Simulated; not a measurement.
A geometry optimisation was started from the structure below. Sn(Me)Cl3 (intended: SMILES [CH3][Sn]([Cl])([Cl])[Cl]), torsions set: H6-C1-Sn2-Cl3 = 0 deg.

```xyz
8

C     -1.3013    -0.1782     0.0497
Sn     0.8943     0.1232    -0.0282
Cl     2.0682    -1.7283     0.7389
Cl     1.6360     0.5213    -2.1974
Cl     1.5833     1.9328     1.2510
H     -1.4803    -1.1698     0.4446
H     -1.7156     0.5828     0.7009
H     -1.6845    -0.0837    -0.9597
```
Charge 0, spin multiplicity 1.

Problem. Does this structure survive relaxation with PBE-D3(BJ)/def2-TZVP with def2 ECPs, restricted, and what comes out?

Solution. After 5 energy evaluations the energy has fallen by 1.02 kcal/mol and the intended bonds are there. The end point (C3v): first-order saddle, 54i cm⁻¹. The set torsions now read 0°. The lowest imaginary mode moves mainly H8, H7, H6. The symmetry of the start probably held the run here.
Displaced along the imaginary mode, the structure relaxes by a further 0.19 kcal/mol and now the bonds are those of the previous point (now against before: another conformation, Cl–Sn–C–H torsions 60° against 0/120°). The end point (C3v): minimum. The set torsions now read 60°.

Final geometry:
Bond lengths (Å): C1–Sn2 2.138, C1–H6 1.095, C1–H7 1.095, C1–H8 1.095, Sn2–Cl3 2.335, Sn2–Cl4 2.335, Sn2–Cl5 2.335; angles (°): Sn2–C1–H6 108.0, Sn2–C1–H7 108.0, Sn2–C1–H8 108.0, H6–C1–H7 110.9, H6–C1–H8 110.9, H7–C1–H8 110.9, C1–Sn2–Cl3 111.9, C1–Sn2–Cl4 111.9, C1–Sn2–Cl5 111.9, Cl3–Sn2–Cl4 107.0, Cl3–Sn2–Cl5 107.0, Cl4–Sn2–Cl5 106.9.

Bonds are judged by distance (1.2 times the sum of covalent radii, 1.32 for bridging hydrogen, 1.5 where pieces are held stiffly; atoms across a flat four-ring of two O, N, S or halogen bridges, and doubly bridged s-block atoms, are not joined).
